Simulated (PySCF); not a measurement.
CH$_{5}$N$_{2}$S, charge +1, singlet, at a GFN2-xTB geometry; CASSCF(4,3)/6-31G* in PySCF.

Starting point, a job that works:

Input for PySCF:
```python
from pyscf import gto, scf, mcscf
import numpy

mol = gto.Mole()
mol.atom = '''
    N     1.144349   -1.060362   -0.251063
    C     0.119105   -0.235394   -0.050813
    N    -1.237695   -0.947136   -0.141833
    S     0.093242    1.340962    0.261319
    H     1.064422   -2.047133   -0.442946
    H     2.075682   -0.672325   -0.208428
    H    -1.955910   -0.223575    0.027200
    H    -1.338686   -1.685851    0.570243
    H    -1.398583   -1.361652   -1.072018
'''
mol.basis = '6-31g*'
mol.charge = 1
mol.spin = 0
mol.verbose = 3
mol.build()

mf = scf.RHF(mol)
mf.kernel()
mc = mcscf.CASSCF(mf, 3, 4)
mc.fix_spin_(ss=0.0)
mc.kernel()
occ = numpy.linalg.eigvalsh(mc.fcisolver.make_rdm1(mc.ci, mc.ncas, mc.nelecas))[::-1]
ss = mc.fcisolver.spin_square(mc.ci, mc.ncas, mc.nelecas)[0]
print('natural occupations', occ.round(4), ' <S^2>', round(ss, 4))
```

It converges to -546.94499 Eh.

Edit:
```diff
 mf.kernel()
-mc = mcscf.CASSCF(mf, 3, 4)
+mc = mcscf.CASSCF(mf, 71, 4)
 mc.fix_spin_(ss=0.0)
```

Task: What happens when this is run?

Result: The active space reaches past the basis. The run stops with an error: `AssertionError`.

Edit:
```diff
 mf.kernel()
-mc = mcscf.CASSCF(mf, 3, 4)
+mc = mcscf.CASSCF(mf, 4, 3)
 mc.fix_spin_(ss=0.0)
```

Task: What happens when this is run?

Result: The numbers of orbitals and electrons are swapped; PySCF takes orbitals first. The run stops with an error: `AssertionError`.
